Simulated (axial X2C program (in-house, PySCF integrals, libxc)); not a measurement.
## Which molecule has these constants?

Calculated with an in-house all-electron X2C program for linear molecules (integrals from PySCF), spin-free (one-electron X2C) or two-component (2c: spin–orbit coupling with atomic mean-field Coulomb and Gaunt terms, which also bring small scalar terms), in Dyall basis sets with cores contracted in-house; open shells are unrestricted.

A two-component PBE0 calculation in a Dyall 3-zeta basis gave Re = 1.615 Å, ωe = 2313.2 cm⁻¹, De = 3.12 eV, dipole magnitude 0.48 D, Ω = 0.

Which molecule is it?
A. HAt
B. TsH
C. HF
D. HCl
E. HI

E. The others have HF 0.919 Å and 4144.1 cm⁻¹ (Ω = 0); HAt 1.729 Å and 2008.4 cm⁻¹ (Ω = 0); HCl 1.281 Å and 2986.2 cm⁻¹ (Ω = 0); TsH 1.963 Å and 1550.3 cm⁻¹ (Ω = 0).

Each entry is the lowest single determinant of a limited PBE0 search at one distance. De goes to single-determinant-based atoms at the same level (for ions the charge split of lowest energy) and is withheld (n/a) where an atom does not fit its ground term or J level. Main or longest-lived isotopes. Some light 2c atoms are not at their ground J level, so De misses part of their lowering (0.04 eV or less). The functionals have no current term, which raises determinants with orbital currents.

Timing: 5 timed runs behind this (inputs of 2 atoms) took 0.65 to 6.5 s of wall time each (median 2.7 s), on one thread of various Arm Neoverse and Intel Xeon processors (where recorded). Some hosts were shared, so the times are rough.
